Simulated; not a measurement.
Values are calculated unless marked as measured or tabulated.
Pa59+, configuration [Ar] 3d10 4s2 4p2.

Level of theory: scalar-relativistic Kohn-Sham, PBE, spin-polarised, spherical densities, finite nucleus; open shells are filled with parallel spins first (spin-orbit coupling, left out, can overturn this in heavy ions); Fermi nuclear charge, rms radius 5.6995 fm (a radial shooting solver on a logarithmic mesh with Libxc functionals).

Energy parts (eV):
part                       energy
total                  -661581.41
kinetic                 785792.15
electron-nucleus      -1548172.72
Hartree                 109626.04
exchange-correlation     -8826.89

Orbitals (lengths in bohr, moments of r in powers of bohr; <r^-3> diverges for s and p1/2):
| orbital | occ. | eigenvalue (eV) | <r> | <1/r> | <r^-3> |
|---|---|---|---|---|---|
| 1s up | 1 | -116409.5 | 0.01388 | 120.2 | - |
| 1s down | 1 | -116406.6 | 0.01388 | 120.2 | - |
| 2s up | 1 | -24492.42 | 0.05817 | 28.39 | - |
| 2s down | 1 | -24490.80 | 0.05817 | 28.39 | - |
| 2p up | 3 | -21018.04 | 0.05400 | 23.86 | 45540 |
| 2p down | 3 | -21015.58 | 0.05400 | 23.86 | 45530 |
| 3s up | 1 | -8589.075 | 0.1478 | 10.66 | - |
| 3s down | 1 | -8586.351 | 0.1478 | 10.66 | - |
| 3p up | 3 | -7610.471 | 0.1508 | 9.396 | 11490 |
| 3p down | 3 | -7607.367 | 0.1508 | 9.398 | 11490 |
| 3d up | 5 | -6782.355 | 0.1363 | 8.728 | 1299 |
| 3d down | 5 | -6779.525 | 0.1363 | 8.730 | 1299 |
| 4s up | 1 | -4210.466 | 0.2922 | 5.234 | - |
| 4s down | 1 | -4196.046 | 0.2921 | 5.238 | - |
| 4p up | 2 | -3841.875 | 0.3039 | 4.753 | 4070 |
| 4p down | 0 | -3827.406 | 0.3040 | 4.753 | 4073 |
| 4d up | 0 | -3512.231 | 0.2992 | 4.446 | 458.1 |
| 4d down | 0 | -3498.599 | 0.2992 | 4.449 | 459.2 |
| 5s up | 0 | -2493.986 | 0.4876 | 3.105 | - |
| 5s down | 0 | -2486.949 | 0.4880 | 3.103 | - |

The highest occupied level is 4p up at -3841.9 eV. The spin density at the nucleus is -131.35 e/bohr^3 (1s -99.90, 2s 29.55, 3s 6.73, 4s -67.74). Spin moment in Bohr magnetons: 2. For comparison, the ionisation energy in NIST's Atomic Spectra Database is 4077 eV (theoretical). In exact Kohn-Sham theory the highest level is minus the ionisation energy, but local and semilocal functionals leave it too shallow, through self-interaction and a potential that decays too fast; potentials with the right tail come closer. Summed over all electrons, <r^2> = 0.8551 bohr^2, which gives a Langevin (diamagnetic) susceptibility term of -0.677 x 10^-6 cm^3/mol. The density falls to 0.001 e/bohr^3 at r = 0.76 bohr.

Timing: the run behind this took 0.19 s on one thread (processor not recorded).
